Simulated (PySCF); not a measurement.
Spinor energies of Np⁶⁷⁺ (neptunium, charge +67)

Start: [Ar] 3d8; 3d3/2 filled at m_j = -3/2, -1/2, +1/2, +3/2; 3d5/2 filled at m_j = -1/2, +1/2, +3/2, +5/2. Calculated with PySCF 2.14 in an even-tempered Gaussian basis (15 s from 23 bohr⁻², ratio 2.8; 13 p from 30 bohr⁻², ratio 2.8; 8 d from 30 bohr⁻², ratio 2.8; 3 f from 110 bohr⁻², ratio 3): generalised Hartree-Fock with the X2C-1e Hamiltonian and a Gaussian nucleus; one run each with spin-orbit coupling (SO) switched off, then screened by Boettger's factors.

```json
{"spinor shell": "1s1/2", "electrons": "2", "ε, spin-free (eV)": "-124112.1", "ε, screened SO (eV)": "-124027.3", "weight of nominal j (screened SO)": "1.000", "rms radius, screened SO (bohr)": "0.0150"}
{"spinor shell": "2s1/2", "electrons": "2", "ε, spin-free (eV)": "-27160.4", "ε, screened SO (eV)": "-27132.3", "weight of nominal j (screened SO)": "1.000", "rms radius, screened SO (bohr)": "0.0607"}
{"spinor shell": "2p1/2", "electrons": "2", "ε, spin-free (eV)": "-23336.2", "ε, screened SO (eV)": "-26347.4", "weight of nominal j (screened SO)": "1.000", "rms radius, screened SO (bohr)": "0.0508"}
{"spinor shell": "2p3/2", "electrons": "4", "ε, spin-free (eV)": "-23336.2", "ε, screened SO (eV)": "-22268.7", "weight of nominal j (screened SO)": "1.000", "rms radius, screened SO (bohr)": "0.0603"}
{"spinor shell": "3s1/2", "electrons": "2", "ε, spin-free (eV)": "-10017.7", "ε, screened SO (eV)": "-10009.4", "weight of nominal j (screened SO)": "1.000", "rms radius, screened SO (bohr)": "0.152"}
{"spinor shell": "3p1/2", "electrons": "2", "ε, spin-free (eV)": "-8921.4", "ε, screened SO (eV)": "-9677.5", "weight of nominal j (screened SO)": "1.000", "rms radius, screened SO (bohr)": "0.144"}
{"spinor shell": "3p3/2", "electrons": "4", "ε, spin-free (eV)": "-8921.4", "ε, screened SO (eV)": "-8644.9", "weight of nominal j (screened SO)": "1.000", "rms radius, screened SO (bohr)": "0.162"}
{"spinor shell": "3d3/2", "electrons": "4", "ε, spin-free (eV)": "-8050.6", "ε, screened SO (eV)": "-8172.0", "weight of nominal j (screened SO)": "0.999", "rms radius, screened SO (bohr)": "0.138"}
{"spinor shell": "3d5/2", "electrons": "4", "ε, spin-free (eV)": "-8050.6", "ε, screened SO (eV)": "-7963.5", "weight of nominal j (screened SO)": "0.999", "rms radius, screened SO (bohr)": "0.142"}
```

```tsv
quantity	spin-free	screened SO
E (hartree)	-24369.50788	-24462.31716
M_J	4	4
⟨J²⟩	20.000	20.000
⟨L²⟩	12.000	13.496
⟨S²⟩	2.000	1.845
```

Each row is a mean over spinors that exchange with the open shell spreads.

Breit and QED terms are absent; they matter most for the inner s and p1/2 levels.

Densities and radii are taken from the X2C orbitals without a picture-change correction, which distorts them close to the nucleus.

Without spin-orbit coupling the j labels of p, d and f shells carry no meaning; the spin-free column gives the mean over the occupied spinors of each nl shell.

Run times: of two timed runs behind this, the shorter needed 6.7 s of wall time and the longer 15 s, on one thread of Arm Neoverse N1. The hosts were shared with other jobs, which can slow a run. Work shared with other runs, such as the integrals, isn't counted.
